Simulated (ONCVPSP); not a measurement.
## Cutoff test, Pa, ONCV

Pa (Z = 91), optimised norm-conserving Vanderbilt (ONCV), made with ONCVPSP 4.0.1 (PBE, non-relativistic). Core [Xe] 4f14 5d10, reference 5f2 6s2 6p6 6d1 7s1.75 7p0.25. Waves: 6s+7s: rc 2.75 bohr, ncon 3, nbas 8, qcut 5.1 1/bohr, 3 projectors, debl 3.8 Ha; 6p+7p: rc 3.60 bohr, ncon 4, nbas 8, qcut 3.1 1/bohr, 2 projectors; 6d: rc 4.00 bohr, ncon 4, nbas 8, qcut 4.5 1/bohr, 2 projectors, debl 0.5 Ha; 5f: rc 1.90 bohr, ncon 4, nbas 9, qcut 8.9 1/bohr, 2 projectors, debl 3.2 Ha. Local part: polynomial inside 1.60 bohr (lpopt 4, dvloc0 -1 Ha). Core correction: polynomial model core, fcfact 0.55.

Q: For each optimised wave give the share of its norm inside rc, the residual kinetic energy above qcut (Ha) and the cutoffs (Ha) for errors of 10, 1, 0.1 and 0.01 mHa per electron.

A:

| wave | norm inside rc | residual KE | 10 mHa | 1 mHa | 0.1 mHa | 0.01 mHa |
| --- | --- | --- | --- | --- | --- | --- |
| 6s | 0.955 | 9.3e-08 | 5.8 | 7.9 | 9.5 | 10.7 |
| 7s | 0.074 | 7.2e-08 | 4.5 | 7.0 | 8.9 | 10.5 |
| s projector 3 | 0.118 | 6.9e-05 | 8.5 | 10.2 | 12.5 | 31.6 |
| 6p | 0.983 | 4.4e-05 | 3.0 | 3.8 | 4.7 | 9.5 |
| 7p | 0.088 | 9.7e-06 | 2.1 | 3.2 | 4.0 | 5.2 |
| 6d | 0.819 | 9.1e-10 | 3.5 | 4.9 | 6.1 | 7.0 |
| d projector 2 | 0.137 | 1.2e-09 | 3.2 | 4.7 | 5.9 | 6.9 |
| 5f | 0.831 | 4.8e-06 | 27.3 | 32.1 | 35.5 | 38.9 |
| f projector 2 | 0.197 | 6.8e-05 | 29.7 | 34.7 | 39.1 | 88.6 |

The occupied waves need 32 Ha and 35 Ha for 1 and 0.1 mHa. Note: no bound ghost flagged; GHOST(+) flagged for s at 62.6 eV, p at 64.6 eV.

Timing: the ONCVPSP run behind this took 9.4 s (wall time) on one thread (processor not recorded).
